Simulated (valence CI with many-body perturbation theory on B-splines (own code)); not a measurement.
Results of a calculation; reference values are marked as such.
Rf XC: what the settings do

Method: valence CI with perturbative core correlation (CI+MBPT): five valence electrons over a frozen Dirac-Fock core [Ne], a basis of 6 s, 6 p, 5 d, 3 f, 1 g functions for each j, with the one-electron correlation potential Σ1 (screened to all orders), the two-electron term Σ2, the three-electron term Σ3, Breit, model QED; selected single and double excitations, second order for the rest (own B-spline code, finite nucleus).

The last digits are not significant, and no measured levels were compared; by estimate large intervals hold to a few tenths of a per cent, small ones and those within an open d or f shell to about a per cent. Among the levels kept, up to 870 cm⁻¹ of a level comes from second order outside the variational space, and about a tenth of that is noise between levels of different J, which matters for small intervals.

The reference run has the lowest level (3s^2 3p1/2^2 3p3/2) J=3/2 and an ionisation energy of 13577.5 eV. Its largest variational space holds 10000 state functions.

Levels are named by their leading jj configuration (3d3/2^4 stands for four electrons in 3d with j = 3/2), which in mixed levels can hold well under half, so a name can repeat and another be missing. Letters in brackets count levels of one name in rising energy.

Changed runs:
A. hole-hole ladder in Σ2 on → off
B. size limit of the variational space 10000 → 1500; Breit term on → off; QED terms on → off; second order for the rest on → off
C. box radius (bohr) 0.93653 → 1.37
D. correlating orbitals by l 3 3 3 2 1 → 2 2 1 1 0; natural orbitals for correlation on → off (bad on purpose)

Excitation energies of the reference run in cm⁻¹, and shifts in cm⁻¹:

| Level | Reference | A | B | C | D |
| --- | --- | --- | --- | --- | --- |
| (3s^2 3p1/2^2 3d3/2) J=3/2 | 2891790 | -525 | +37279 | -0.2 | +321 |
| (3s^2 3p1/2^2 3d5/2) J=5/2 | 6202770 | -530 | +96869 | -0.3 | -82 |
| (3s^2 3p1/2 3p3/2^2) J=3/2 | 15716700 | -319 | +177323 | -0.6 | -3202 |
| (3s^2 3p1/2 3p3/2^2) J=5/2 | 15843300 | -270 | +192784 | -0.6 | -2724 |
| (3s^2 3p1/2 3p3/2^2) J=1/2 | 16044400 | -171 | +170338 | -0.7 | -2223 |
| (3s 3p1/2^2 3p3/2^2) J=5/2 | 18216000 | -206 | +190863 | 0 | -3297 |
| (3s^2 3p1/2 3p3/2 3d3/2) J=3/2 [a] | 18457800 | -511 | +199539 | -0.5 | -2903 |
| (3s^2 3p1/2 3p3/2 3d3/2) J=5/2 [a] | 18548600 | -784 | +233237 | -0.8 | -3012 |
| (3s^2 3p1/2 3p3/2 3d3/2) J=1/2 [a] | 18558900 | -422 | +182226 | -0.4 | -2664 |
| (3s^2 3p1/2 3p3/2 3d3/2) J=1/2 [b] | 18623900 | -554 | +203519 | -0.6 | -2842 |
| (3s^2 3p1/2 3p3/2 3d3/2) J=3/2 [b] | 18642900 | -602 | +216257 | -0.6 | -2776 |
| (3s^2 3p1/2 3p3/2 3d3/2) J=7/2 | 18684800 | -777 | +249694 | -0.8 | -2255 |
| Ionisation energy (eV) | 13577.5 | -0.065 | +18.6 | -0.0001 | -0.9 |

Timing: 5 timed runs behind this took 13 to 29 s of wall time each (median 28 s), on one thread of Arm Neoverse N1. The hosts were shared with other jobs.
